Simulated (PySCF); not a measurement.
PySCF job for F2HS, SMILES F[SH+]F, charge +1, PBE/def2-TZVPD. Coordinates come from a PBE0-D3(BJ)/def2-TZVP optimisation. The isomer is the one that the SMILES or the coordinates give; other isomers of the formula were not compared.

```python
import numpy as np
from pyscf import gto, scf, dft, lo
from pyscf.data import radii
from pyscf.prop.polarizability import rks as pol

mol = gto.M(
    atom='''
    F    -0.03121525   -0.47209007   -1.18116326
    S     0.10921573    0.47349901   -0.00000000
    F    -0.03121525   -0.47209007    1.18116327
    H    -1.18557717    0.92163720   -0.00000001
    ''',
    basis='def2-TZVPD',
    charge=1,
    spin=0,
    symmetry=True,
    max_memory=1600,
    verbose=4,
)
mf = dft.RKS(mol, xc='pbe').density_fit(auxbasis='def2-universal-jkfit')
mf.grids.level = 3
mf.conv_tol = 1e-10
mf.max_cycle = 100
mf.kernel()
mf.analyze()

# [left out here: the lines that compute and print the populations, bond orders and multipoles]
```

Log of the run:

```
[...]
MO #14 (A" #5), energy= -0.707152730387749 occ= 2
MO #15 (A' #10), energy= -0.70575754110363 occ= 2
MO #16 (A" #6), energy= -0.693334944205459 occ= 2
MO #17 (A' #11), energy= -0.594780327804251 occ= 2
MO #18 (A" #7), energy= -0.380801193242615 occ= 0
MO #19 (A' #12), energy= -0.366860072639192 occ= 0
MO #20 (A' #13), energy= -0.261970604907695 occ= 0
MO #21 (A' #14), energy= -0.15712080912822 occ= 0
MO #22 (A' #15), energy= -0.128820669174326 occ= 0
MO #23 (A' #16), energy= -0.123714214685736 occ= 0
MO #24 (A" #8), energy= -0.120845597173872 occ= 0
MO #25 (A' #17), energy= -0.114271026109081 occ= 0
MO #26 (A" #9), energy= -0.105577098705231 occ= 0
MO #27 (A' #18), energy= -0.0607290182211742 occ= 0
MO #28 (A" #10), energy= -0.060504896445174 occ= 0
MO #29 (A' #19), energy= -0.0211265170827205 occ= 0
MO #30 (A" #11), energy= -0.0159554953324879 occ= 0
MO #31 (A' #20), energy= -0.00583497454777146 occ= 0
MO #32 (A' #21), energy= -0.00457086888438324 occ= 0
MO #33 (A' #22), energy= 0.0165735912024889 occ= 0
MO #34 (A" #12), energy= 0.0207629822707799 occ= 0
MO #35 (A' #23), energy= 0.0277171409248156 occ= 0
MO #36 (A" #13), energy= 0.0430746004704639 occ= 0
MO #37 (A' #24), energy= 0.0486447720879079 occ= 0
MO #38 (A" #14), energy= 0.0523614753332115 occ= 0
MO #39 (A' #25), energy= 0.0898079548188884 occ= 0
MO #40 (A' #26), energy= 0.134647898740679 occ= 0
MO #41 (A" #15), energy= 0.148349575372611 occ= 0
MO #42 (A' #27), energy= 0.171773195478067 occ= 0
MO #43 (A" #16), energy= 0.172433380631658 occ= 0
MO #44 (A' #28), energy= 0.194854403327183 occ= 0
MO #45 (A' #29), energy= 0.215465402794305 occ= 0
MO #46 (A" #17), energy= 0.240330719956685 occ= 0
MO #47 (A' #30), energy= 0.258365425247175 occ= 0
MO #48 (A' #31), energy= 0.294224359320899 occ= 0
MO #49 (A' #32), energy= 0.303952035737782 occ= 0
MO #50 (A" #18), energy= 0.339226960927391 occ= 0
MO #51 (A" #19), energy= 0.379468492377267 occ= 0
MO #52 (A' #33), energy= 0.404710619436262 occ= 0
MO #53 (A" #20), energy= 0.407876458729959 occ= 0
MO #54 (A" #21), energy= 0.414837795125945 occ= 0
MO #55 (A' #34), energy= 0.416308582948586 occ= 0
MO #56 (A" #22), energy= 0.419952059773143 occ= 0
MO #57 (A' #35), energy= 0.430873465630131 occ= 0
MO #58 (A' #36), energy= 0.479760234268022 occ= 0
MO #59 (A" #23), energy= 0.519667683185411 occ= 0
MO #60 (A" #24), energy= 0.5945761899908 occ= 0
MO #61 (A' #37), energy= 0.63919812194211 occ= 0
MO #62 (A' #38), energy= 0.687640891978404 occ= 0
MO #63 (A" #25), energy= 0.731603563509182 occ= 0
MO #64 (A' #39), energy= 0.750936645468476 occ= 0
MO #65 (A' #40), energy= 0.802816493519368 occ= 0
MO #66 (A" #26), energy= 0.83003654314977 occ= 0
MO #67 (A' #41), energy= 0.917380518041824 occ= 0
MO #68 (A" #27), energy= 0.921899394891614 occ= 0
MO #69 (A' #42), energy= 1.04684335000631 occ= 0
MO #70 (A" #28), energy= 1.0706941279667 occ= 0
MO #71 (A' #43), energy= 1.1583187971421 occ= 0
MO #72 (A" #29), energy= 1.16903309703327 occ= 0
MO #73 (A' #44), energy= 1.24344851374339 occ= 0
MO #74 (A' #45), energy= 1.29181195733119 occ= 0
MO #75 (A" #30), energy= 1.34290249168443 occ= 0
MO #76 (A' #46), energy= 1.39354617208451 occ= 0
MO #77 (A' #47), energy= 1.41465048598953 occ= 0
MO #78 (A" #31), energy= 1.44068164710297 occ= 0
MO #79 (A" #32), energy= 1.47362207394142 occ= 0
MO #80 (A' #48), energy= 1.56092701256654 occ= 0
MO #81 (A' #49), energy= 1.63211831440638 occ= 0
MO #82 (A" #33), energy= 1.75736865044844 occ= 0
MO #83 (A' #50), energy= 1.79963856333418 occ= 0
MO #84 (A" #34), energy= 1.87833607512688 occ= 0
MO #85 (A' #51), energy= 1.91941314348067 occ= 0
MO #86 (A' #52), energy= 1.95200003254895 occ= 0
MO #87 (A" #35), energy= 1.96349364792252 occ= 0
MO #88 (A' #53), energy= 2.03629884807346 occ= 0
MO #89 (A' #54), energy= 2.14152583350952 occ= 0
MO #90 (A" #36), energy= 2.17373639024172 occ= 0
MO #91 (A" #37), energy= 2.29820021811289 occ= 0
MO #92 (A" #38), energy= 2.34501920806894 occ= 0
MO #93 (A' #55), energy= 2.36513052368043 occ= 0
MO #94 (A' #56), energy= 2.46550313151519 occ= 0
MO #95 (A' #57), energy= 2.49556141174438 occ= 0
MO #96 (A" #39), energy= 2.67644988399516 occ= 0
MO #97 (A' #58), energy= 2.71056063128048 occ= 0
MO #98 (A" #40), energy= 3.00153002205188 occ= 0
MO #99 (A' #59), energy= 3.07007938606136 occ= 0
MO #100 (A" #41), energy= 3.09071722471959 occ= 0
MO #101 (A' #60), energy= 3.10653364605117 occ= 0
MO #102 (A' #61), energy= 3.51291222161571 occ= 0
MO #103 (A" #42), energy= 3.58376758023601 occ= 0
MO #104 (A' #62), energy= 3.8637768399195 occ= 0
MO #105 (A" #43), energy= 3.99985360458673 occ= 0
MO #106 (A" #44), energy= 6.36401882651842 occ= 0
MO #107 (A" #45), energy= 6.38788921707642 occ= 0
MO #108 (A' #63), energy= 6.38851761492476 occ= 0
MO #109 (A" #46), energy= 6.3900460081214 occ= 0
MO #110 (A' #64), energy= 6.39107784319899 occ= 0
MO #111 (A" #47), energy= 6.40244544652109 occ= 0
MO #112 (A' #65), energy= 6.42819735667194 occ= 0
MO #113 (A' #66), energy= 6.45060386806065 occ= 0
MO #114 (A' #67), energy= 6.46876773160651 occ= 0
MO #115 (A" #48), energy= 6.48725713165345 occ= 0
MO #116 (A' #68), energy= 6.56157606837394 occ= 0
MO #117 (A" #49), energy= 6.59319462330023 occ= 0
MO #118 (A' #69), energy= 6.6056151746781 occ= 0
MO #119 (A" #50), energy= 6.64071519037055 occ= 0
MO #120 (A" #51), energy= 7.95391834739676 occ= 0
MO #121 (A' #70), energy= 7.96312173465329 occ= 0
MO #122 (A" #52), energy= 7.9636873066558 occ= 0
MO #123 (A' #71), energy= 7.98787081827571 occ= 0
MO #124 (A" #53), energy= 8.11104617456545 occ= 0
MO #125 (A' #72), energy= 8.13848536658409 occ= 0
MO #126 (A" #54), energy= 8.16805229038999 occ= 0
MO #127 (A' #73), energy= 8.25884966733742 occ= 0
MO #128 (A' #74), energy= 8.34429810747895 occ= 0
MO #129 (A' #75), energy= 8.46446392571971 occ= 0
MO #130 (A" #55), energy= 8.47572506648218 occ= 0
MO #131 (A' #76), energy= 8.91365897884187 occ= 0
MO #132 (A" #56), energy= 9.14028629419366 occ= 0
MO #133 (A' #77), energy= 19.6452567297182 occ= 0
MO #134 (A' #78), energy= 56.3223964261613 occ= 0
MO #135 (A" #57), energy= 56.3610542151669 occ= 0
 ** Mulliken pop on meta-lowdin orthogonal AOs  **
 ** Mulliken pop  **
pop of  0 F 1s            1.99995
pop of  0 F 2s            1.88118
pop of  0 F 3s            0.00389
pop of  0 F 4s            0.00120
pop of  0 F 5s            0.00026
pop of  0 F 6s            0.00014
pop of  0 F 2px           1.93509
pop of  0 F 2py           1.73352
pop of  0 F 2pz           1.66727
pop of  0 F 3px           0.00506
pop of  0 F 3py           0.00255
pop of  0 F 3pz           0.00260
pop of  0 F 4px           0.00154
pop of  0 F 4py           0.00124
pop of  0 F 4pz           0.00091
pop of  0 F 5px           0.00089
pop of  0 F 5py           0.00095
pop of  0 F 5pz           0.00075
pop of  0 F 3dxy          0.00195
pop of  0 F 3dyz          0.00669
pop of  0 F 3dz^2         0.00519
pop of  0 F 3dxz          0.00299
pop of  0 F 3dx2-y2       0.00235
pop of  0 F 4dxy          0.00073
pop of  0 F 4dyz          0.00192
pop of  0 F 4dz^2         0.00170
pop of  0 F 4dxz          0.00102
pop of  0 F 4dx2-y2       0.00086
pop of  0 F 5dxy          0.00021
pop of  0 F 5dyz          0.00064
pop of  0 F 5dz^2         0.00027
pop of  0 F 5dxz          0.00025
pop of  0 F 5dx2-y2       0.00027
pop of  0 F 4f-3          0.00004
pop of  0 F 4f-2          0.00012
pop of  0 F 4f-1          0.00028
pop of  0 F 4f+0          0.00013
pop of  0 F 4f+1          0.00006
pop of  0 F 4f+2          0.00018
pop of  0 F 4f+3          0.00003
pop of  1 S 1s            1.99999
pop of  1 S 2s            1.99963
pop of  1 S 3s            1.63067
pop of  1 S 4s            0.00942
pop of  1 S 5s            0.00108
pop of  1 S 6s            0.00063
pop of  1 S 2px           1.99987
pop of  1 S 2py           1.99979
pop of  1 S 2pz           1.99976
pop of  1 S 3px           1.38168
pop of  1 S 3py           0.82685
pop of  1 S 3pz           0.57254
pop of  1 S 4px           0.02083
pop of  1 S 4py           0.01695
pop of  1 S 4pz           0.01453
pop of  1 S 5px           0.00028
pop of  1 S 5py           0.00319
pop of  1 S 5pz           0.00688
pop of  1 S 6px           0.00017
pop of  1 S 6py           0.00006
pop of  1 S 6pz           0.00003
pop of  1 S 7px           0.00019
pop of  1 S 7py           0.00007
pop of  1 S 7pz           0.00003
pop of  1 S 3dxy          0.02239
pop of  1 S 3dyz          0.01689
pop of  1 S 3dz^2         0.02923
pop of  1 S 3dxz          0.02217
pop of  1 S 3dx2-y2       0.01631
pop of  1 S 4dxy          0.00146
pop of  1 S 4dyz          0.00260
pop of  1 S 4dz^2         0.00472
pop of  1 S 4dxz          0.00178
pop of  1 S 4dx2-y2       0.00097
pop of  1 S 5dxy          0.00010
pop of  1 S 5dyz          0.00212
pop of  1 S 5dz^2         0.00037
pop of  1 S 5dxz          0.00036
pop of  1 S 5dx2-y2       0.00031
pop of  1 S 4f-3          0.00085
pop of  1 S 4f-2          0.00102
pop of  1 S 4f-1          0.00147
pop of  1 S 4f+0          0.00176
pop of  1 S 4f+1          0.00036
pop of  1 S 4f+2          0.00031
pop of  1 S 4f+3          0.00031
pop of  2 F 1s            1.99995
pop of  2 F 2s            1.88118
pop of  2 F 3s            0.00389
pop of  2 F 4s            0.00120
pop of  2 F 5s            0.00026
pop of  2 F 6s            0.00014
pop of  2 F 2px           1.93509
pop of  2 F 2py           1.73352
pop of  2 F 2pz           1.66727
pop of  2 F 3px           0.00506
pop of  2 F 3py           0.00255
pop of  2 F 3pz           0.00260
pop of  2 F 4px           0.00154
pop of  2 F 4py           0.00124
pop of  2 F 4pz           0.00091
pop of  2 F 5px           0.00089
pop of  2 F 5py           0.00095
pop of  2 F 5pz           0.00075
pop of  2 F 3dxy          0.00195
pop of  2 F 3dyz          0.00669
pop of  2 F 3dz^2         0.00519
pop of  2 F 3dxz          0.00299
pop of  2 F 3dx2-y2       0.00235
pop of  2 F 4dxy          0.00073
pop of  2 F 4dyz          0.00192
pop of  2 F 4dz^2         0.00170
pop of  2 F 4dxz          0.00102
pop of  2 F 4dx2-y2       0.00086
pop of  2 F 5dxy          0.00021
pop of  2 F 5dyz          0.00064
pop of  2 F 5dz^2         0.00027
pop of  2 F 5dxz          0.00025
pop of  2 F 5dx2-y2       0.00027
pop of  2 F 4f-3          0.00004
pop of  2 F 4f-2          0.00012
pop of  2 F 4f-1          0.00028
pop of  2 F 4f+0          0.00013
pop of  2 F 4f+1          0.00006
pop of  2 F 4f+2          0.00018
pop of  2 F 4f+3          0.00003
pop of  3 H 1s            0.82102
pop of  3 H 2s            0.01560
pop of  3 H 3s            0.00251
pop of  3 H 2px           0.00617
pop of  3 H 2py           0.00188
pop of  3 H 2pz           0.00156
pop of  3 H 3px           0.00122
pop of  3 H 3py           0.00167
pop of  3 H 3pz           0.00166
 [note: PySCF takes these on meta-Lowdin orbitals]
 ** Mulliken atomic charges  **
charge of    0F =     -0.26688
charge of    1S =      1.38704
charge of    2F =     -0.26688
charge of    3H =      0.14672

WARN: System has nonzero charge 1; the dipole moment is origin-dependent.
Location of origin: [0. 0. 0.]

Dipole moment(X, Y, Z, Debye): -0.88638,  2.35360, -0.00000
Mulliken charges [-0.0103  0.7062 -0.0103  0.3145] spin [0. 0. 0. 0.]
lowdin charges [-0.1632  1.2566 -0.1632  0.0698] spin [0. 0. 0. 0.]
meta_lowdin charges [-0.2669  1.387  -0.2669  0.1467] spin [0. 0. 0. 0.]
IAO charges [-0.3275  1.4943 -0.3275  0.1607] spin [0. 0. 0. 0.]
bond order F1-S2: Mayer 1.279, Wiberg (Lowdin) 2.285
bond order F1-F3: Mayer 0.037, Wiberg (Lowdin) 0.366
bond order S2-F3: Mayer 1.279, Wiberg (Lowdin) 2.285
bond order F1-H4: Mayer 0.029, Wiberg (Lowdin) 0.195
bond order S2-H4: Mayer 0.786, Wiberg (Lowdin) 0.911
bond order F3-H4: Mayer 0.029, Wiberg (Lowdin) 0.195
dipole / D [-0.8864  2.3536 -0.    ] traceless quadrupole (Buckingham) / D A [[-0.0859 -2.1483  0.    ]
 [-2.1483  0.7933 -0.    ]
 [ 0.     -0.     -0.7074]]
ESP charges [0.0417 0.6966 0.0417 0.22  ]
Isotropic polarizability 19.8095548128
Polarizability anisotropy 3.40208955074
 [note: in bohr^3; PySCF forms this from the diagonal elements alone (18.281, 19.123, 22.025). The tensor also has xy = -1.516 in this frame, so the rotation-invariant anisotropy is larger]
```

The run converged.

Cost: roughly 8 core-seconds.
